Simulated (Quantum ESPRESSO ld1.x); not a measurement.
Md83+, 18 electrons, occupied as [Ar]. Calculated with ld1.x of Quantum ESPRESSO 7.5: Dirac Kohn-Sham, relativistic LDA (MacDonald-Vosko exchange, VWN5 correlation), spin-unpolarised, spherical densities, point nucleus.

Spin-orbit splittings of the eigenvalues, e(l+1/2) - e(l-1/2), with zeta = 2 splitting/(2l+1) and mean radii in bohr:

| shell | occ. | splitting (eV) | zeta (eV) | <r> j=l-1/2 | <r> j=l+1/2 |
|---|---|---|---|---|---|
| 2p | 6 | 6148 | 4099 | 0.03872 | 0.04993 |
| 3p | 6 | 1661 | 1107 | 0.1124 | 0.1297 |

Cost: the run behind this took 0.63 s of wall time on one thread of Intel Xeon at 2.6 GHz. The host was shared with other jobs, which can slow a run.
